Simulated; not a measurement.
C64H62, a nanocrystal cut from hexagonal diamond. The state is a singlet with charge 0. Geometry PBE-D4/def2-SVP, basis def2-SVP.

```xyz
126

C     1.481   -2.603    2.111
C     2.987   -2.315    2.157
C     1.048   -2.928    0.648
C     2.227   -2.857   -0.333
C     0.298   -3.503   -1.845
C     1.795   -3.191   -1.796
C     3.261   -1.114    1.244
C     2.821   -1.445   -0.215
C     2.088   -2.005   -2.717
C    -1.868   -3.452    1.073
C    -2.369   -3.760   -0.353
C     1.131   -1.056    4.105
C    -0.826   -1.670    2.582
C     0.688   -1.386    2.650
C    -1.275   -2.031    1.127
C    -0.050   -1.947    0.170
C    -2.017   -2.596   -1.292
C    -0.499   -2.296   -1.316
C     1.739    0.349    4.170
C     2.940    0.456    3.225
C     0.980   -0.170    1.720
C     2.507    0.136    1.764
C     0.538   -0.506    0.234
C     1.769   -0.426   -0.716
C    -0.203   -1.067   -2.252
C     1.338   -0.760   -2.210
C    -0.677   -1.353   -3.716
C     2.768    1.336    0.832
C     2.363    1.012   -0.644
C     3.583    1.107   -1.581
C     1.659    0.479   -3.082
C     3.148    0.855   -3.039
C    -3.148   -0.855    3.039
C    -1.659   -0.479    3.082
C    -3.583   -1.107    1.581
C    -2.363   -1.012    0.644
C    -2.768   -1.336   -0.832
C     0.677    1.353    3.716
C    -1.338    0.760    2.210
C     0.203    1.067    2.252
C    -1.769    0.426    0.716
C    -0.538    0.506   -0.234
C    -2.507   -0.136   -1.764
C    -0.980    0.170   -1.720
C    -2.940   -0.456   -3.225
C    -1.739   -0.349   -4.170
C     0.499    2.296    1.316
C     2.017    2.596    1.292
C     0.050    1.947   -0.170
C     1.275    2.031   -1.127
C    -0.688    1.386   -2.650
C     0.826    1.670   -2.582
C    -1.131    1.056   -4.105
C     2.369    3.760    0.353
C     1.868    3.452   -1.073
C    -2.088    2.005    2.717
C    -2.821    1.445    0.215
C    -3.261    1.114   -1.244
C    -1.795    3.191    1.796
C    -0.298    3.503    1.845
C    -2.227    2.857    0.333
C    -1.048    2.928   -0.648
C    -2.987    2.315   -2.158
C    -1.481    2.603   -2.111
H     1.243   -3.469    2.767
H     3.568   -3.199    1.833
H     3.323   -2.115    3.191
H     0.646   -3.956    0.632
H     2.993   -3.597   -0.031
H     0.072   -4.414   -1.260
H    -0.011   -3.736   -2.885
H     2.364   -4.076   -2.148
H     4.347   -0.873    1.255
H     3.714   -1.389   -0.862
H     3.177   -1.817   -2.771
H     1.777   -2.240   -3.755
H    -1.101   -4.182    1.400
H    -2.684   -3.542    1.818
H    -1.945   -4.711   -0.732
H    -3.472   -3.891   -0.365
H     1.857   -1.809    4.475
H     0.268   -1.117    4.799
H    -1.029   -2.540    3.247
H    -2.345   -2.874   -2.314
H     2.051    0.581    5.210
H     3.751   -0.225    3.553
H     3.369    1.477    3.289
H    -1.089   -2.377   -3.807
H     0.175   -1.320   -4.422
H     3.860    1.549    0.866
H     4.352    0.379   -1.255
H     4.062    2.099   -1.466
H     1.396    0.255   -4.135
H     3.765    0.065   -3.513
H     3.292    1.766   -3.658
H    -3.292   -1.766    3.658
H    -3.765   -0.065    3.513
H    -1.396   -0.255    4.135
H    -4.062   -2.100    1.466
H    -4.352   -0.379    1.255
H    -3.860   -1.549   -0.866
H    -0.175    1.320    4.422
H     1.089    2.377    3.807
H    -3.369   -1.477   -3.289
H    -3.751    0.225   -3.553
H    -2.051   -0.581   -5.210
H     2.345    2.874    2.314
H     1.029    2.540   -3.247
H    -0.268    1.117   -4.799
H    -1.858    1.809   -4.475
H     3.472    3.891    0.364
H     1.945    4.711    0.732
H     2.684    3.542   -1.818
H     1.101    4.182   -1.400
H    -1.777    2.240    3.755
H    -3.177    1.817    2.771
H    -3.714    1.390    0.862
H    -4.347    0.873   -1.255
H    -2.364    4.076    2.148
H     0.011    3.736    2.885
H    -0.072    4.414    1.260
H    -2.993    3.597    0.031
H    -0.645    3.956   -0.632
H    -3.323    2.115   -3.191
H    -3.568    3.199   -1.833
H    -1.243    3.469   -2.767
```

```csv
run,HOMO (eV),LUMO (eV)
A,-4.69,0.33
B,-4.61,0.42
C,-5.80,1.22
D,-4.85,0.74
```

Single mean-field runs in def2-SVP are fitted with def2-universal-jkfit.

The runs used BLYP, PBE, PBE0, r2SCAN. Estimate which is which.

A PBE (0 % exact exchange); B BLYP (0 % exact exchange); C PBE0 (25 % exact exchange); D r2SCAN (0 % exact exchange). Exact exchange lowers occupied and raises empty levels; among semilocal functionals meta-GGAs tend to open the gap a little, and such runs are hard to tell apart. The gap grows from 5.02 eV (PBE) to 7.02 eV (PBE0).

Cost: 4 timed runs behind this (inputs of 126 atoms) needed 7.5 to 13 s of wall time each, on one NVIDIA H100 GPU, with 11 threads of AMD EPYC 7R13. Among them: PBE-D4/def2-SVP single point, 7.5 s. Launch command: `dft run in.yaml --threads 11 --pin off --events-out ev --progress --plain --max-ram 110592MiB --backend cuda --devices 0, --max-vram 75GiB`. The hosts were shared, so the times are rough. The program was a development build.
